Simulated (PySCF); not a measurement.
Level of theory: PBE-D3(BJ)/def2-TZVP // PBE0-D3(BJ)/def2-SVP run with PySCF. Gas-phase values, no solvent. Excitations are Tamm–Dancoff values on a coarser integration grid. The basis has no diffuse functions, so Rydberg states are missing or too high.

Reference species (SMILES): `[CH]1=Cc2cccc[c]2[GaH]1` (neutral, multiplicity 1).

```json
{
 "S1–T1 gap (TDA)": "0.61 eV",
 "S1 excitation (TDA)": "2.98 eV"
}
```

Changed species: `c1cccc2c1CC=C2` (E = C; the reference has E = [GaH]).

Task: Give the shifts of the S1–T1 gap (TDA) and S1 excitation (TDA).

Result: the S1–T1 gap (TDA) rises by 0.61 eV, to 1.22 eV; the S1 excitation (TDA) goes up by 1.49 eV, to 4.47 eV.
